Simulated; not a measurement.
Born–Oppenheimer molecular dynamics of CH₂BF₂N (7 atoms, charge 0, multiplicity 1). It starts at the highest image of a converged band. Of that band: Neighbouring images differ by up to 2.5 eV, so the band resolves the path poorly. A vibrational analysis at the climbing image gives 2 clearly imaginary modes (2648i, 69i cm⁻¹): a point of higher order, so a lower path passes nearby.

Theory: RHF/6-31G*.

| Item | Value |
| --- | --- |
| ensemble | NVE (velocity Verlet) |
| time step | 0.5 fs |
| steps asked | 200 |
| starting velocities drawn for | 300 K |
| seed | 10378 |

Frames 0.5 fs apart, positions in Å, forces in eV/Å.

Velocities at 70.0 fs (Å/ps):

```
C -17.75 -3.21 20.62
N 10.77 5.80 -9.48
B -13.49 1.89 4.32
F 4.25 2.82 -1.02
F 3.33 -2.00 -1.76
H 54.04 1.43 -65.08
H 9.55 -79.40 -42.95
```

```xyz
7
Properties=species:S:1:pos:R:3:forces:R:3 time_fs=70.0 energy_less_start_eV=-1.410 T=2483
C -1.024 -0.035 1.137 1.71 -0.06 -2.06
N 0.044 0.452 0.356 -1.12 5.04 2.16
B 0.642 -0.082 -0.771 3.71 1.88 -2.91
F 0.468 -1.276 -1.199 -0.35 -1.11 -0.38
F 1.594 0.701 -1.505 -2.74 -1.92 2.12
H -1.278 -1.083 0.706 0.81 1.69 0.63
H 0.413 1.639 0.429 -2.02 -5.52 0.44
7
Properties=species:S:1:pos:R:3:forces:R:3 time_fs=70.5 energy_less_start_eV=-1.563 T=2716
C -1.033 -0.036 1.147 2.18 -0.19 -2.64
N 0.049 0.456 0.351 -1.54 4.82 2.55
B 0.635 -0.081 -0.769 3.98 1.70 -3.23
F 0.470 -1.275 -1.200 -0.40 -1.17 -0.39
F 1.596 0.699 -1.506 -2.79 -1.90 2.15
H -1.250 -1.081 0.674 0.57 1.75 0.91
H 0.415 1.593 0.408 -1.99 -5.01 0.65
7
Properties=species:S:1:pos:R:3:forces:R:3 time_fs=71.0 energy_less_start_eV=-1.736 T=2975
C -1.041 -0.038 1.157 2.62 -0.28 -3.16
N 0.054 0.460 0.347 -2.03 4.13 2.82
B 0.630 -0.080 -0.768 4.19 1.48 -3.50
F 0.472 -1.274 -1.200 -0.45 -1.21 -0.40
F 1.597 0.698 -1.506 -2.83 -1.86 2.16
H -1.220 -1.074 0.644 0.31 1.73 1.18
H 0.413 1.535 0.389 -1.80 -3.99 0.89
7
Properties=species:S:1:pos:R:3:forces:R:3 time_fs=71.5 energy_less_start_eV=-1.853 T=3141
C -1.049 -0.040 1.166 3.02 -0.31 -3.60
N 0.059 0.465 0.343 -2.72 2.55 2.95
B 0.625 -0.078 -0.768 4.34 1.25 -3.70
F 0.474 -1.273 -1.201 -0.49 -1.23 -0.39
F 1.598 0.696 -1.506 -2.86 -1.82 2.15
H -1.190 -1.063 0.617 0.03 1.63 1.42
H 0.406 1.467 0.372 -1.31 -2.08 1.18
7
Properties=species:S:1:pos:R:3:forces:R:3 time_fs=72.0 energy_less_start_eV=-1.784 T=3016
C -1.056 -0.041 1.174 3.38 -0.27 -3.96
N 0.063 0.470 0.340 -3.88 -0.48 2.95
B 0.622 -0.076 -0.768 4.43 1.02 -3.84
F 0.476 -1.272 -1.202 -0.53 -1.23 -0.39
F 1.598 0.695 -1.506 -2.86 -1.77 2.14
H -1.160 -1.048 0.594 -0.27 1.46 1.61
H 0.396 1.394 0.357 -0.27 1.28 1.49
7
Properties=species:S:1:pos:R:3:forces:R:3 time_fs=72.5 energy_less_start_eV=-1.392 T=2407
C -1.063 -0.043 1.181 3.72 -0.15 -4.24
N 0.067 0.475 0.338 -5.71 -5.35 2.87
B 0.619 -0.073 -0.769 4.47 0.81 -3.90
F 0.478 -1.271 -1.202 -0.56 -1.22 -0.38
F 1.598 0.693 -1.506 -2.85 -1.71 2.12
H -1.131 -1.029 0.574 -0.57 1.20 1.75
H 0.386 1.324 0.346 1.50 6.42 1.78
7
Properties=species:S:1:pos:R:3:forces:R:3 time_fs=73.0 energy_less_start_eV=-0.736 T=1437
C -1.068 -0.045 1.188 4.02 0.03 -4.42
N 0.069 0.480 0.336 -7.95 -11.01 2.78
B 0.618 -0.071 -0.772 4.46 0.65 -3.88
F 0.480 -1.270 -1.203 -0.59 -1.20 -0.37
F 1.598 0.690 -1.505 -2.83 -1.64 2.08
H -1.102 -1.008 0.559 -0.86 0.86 1.81
H 0.379 1.270 0.340 3.75 12.31 2.00
7
Properties=species:S:1:pos:R:3:forces:R:3 time_fs=73.5 energy_less_start_eV=-0.291 T=798
C -1.073 -0.047 1.194 4.27 0.28 -4.51
N 0.070 0.482 0.334 -9.29 -14.02 2.73
B 0.617 -0.068 -0.775 4.40 0.53 -3.79
F 0.482 -1.270 -1.204 -0.62 -1.17 -0.36
F 1.597 0.688 -1.504 -2.77 -1.56 2.02
H -1.076 -0.984 0.548 -1.13 0.43 1.80
H 0.381 1.245 0.338 5.14 15.51 2.12
7
Properties=species:S:1:pos:R:3:forces:R:3 time_fs=74.0 energy_less_start_eV=-0.491 T=1071
C -1.077 -0.049 1.198 4.46 0.59 -4.49
N 0.070 0.482 0.333 -8.44 -11.58 2.76
B 0.618 -0.065 -0.779 4.29 0.45 -3.63
F 0.483 -1.270 -1.205 -0.63 -1.15 -0.36
F 1.596 0.685 -1.503 -2.69 -1.48 1.93
H -1.053 -0.960 0.541 -1.38 -0.07 1.69
H 0.395 1.257 0.341 4.39 13.24 2.10
7
Properties=species:S:1:pos:R:3:forces:R:3 time_fs=74.5 energy_less_start_eV=-1.025 T=1844
C -1.081 -0.050 1.202 4.59 0.95 -4.37
N 0.068 0.480 0.332 -6.12 -5.81 2.92
B 0.619 -0.062 -0.783 4.14 0.41 -3.40
F 0.485 -1.270 -1.206 -0.64 -1.12 -0.37
F 1.595 0.682 -1.502 -2.57 -1.37 1.82
H -1.033 -0.936 0.539 -1.59 -0.65 1.50
H 0.420 1.301 0.349 2.18 7.59 1.90
7
Properties=species:S:1:pos:R:3:forces:R:3 time_fs=75.0 energy_less_start_eV=-1.361 T=2359
C -1.083 -0.052 1.205 4.69 1.38 -4.16
N 0.065 0.477 0.332 -3.87 -0.44 3.17
B 0.621 -0.059 -0.789 3.94 0.42 -3.08
F 0.486 -1.270 -1.207 -0.64 -1.09 -0.38
F 1.593 0.679 -1.500 -2.43 -1.26 1.68
H -1.016 -0.913 0.540 -1.75 -1.27 1.22
H 0.450 1.363 0.362 0.05 2.27 1.55
7
Properties=species:S:1:pos:R:3:forces:R:3 time_fs=75.5 energy_less_start_eV=-1.368 T=2389
C -1.084 -0.053 1.207 4.74 1.84 -3.90
N 0.061 0.474 0.332 -2.33 3.09 3.40
B 0.625 -0.056 -0.795 3.68 0.44 -2.69
F 0.488 -1.270 -1.208 -0.64 -1.04 -0.38
F 1.591 0.676 -1.499 -2.26 -1.13 1.52
H -1.004 -0.893 0.543 -1.84 -1.88 0.89
H 0.481 1.431 0.379 -1.37 -1.32 1.15
```

Of the whole run (100 fs, mean temperature of the second half 2348 K): The conserved energy wandered by up to 5.7 meV per atom (net -0.2 meV per atom), which is poor conservation. The system heated up, since it started high on the potential surface and ran downhill. A run of 0.1 ps of so small a system gives no equilibrium averages. The orbitals stay closed-shell, which can raise the energy where a bond breaks towards radicals; this wasn't checked here.

Time of the run: 95 s on 1 thread of AMD EPYC 9R45 (Zen 5), with other jobs on the host, peak memory 0.15 GiB.
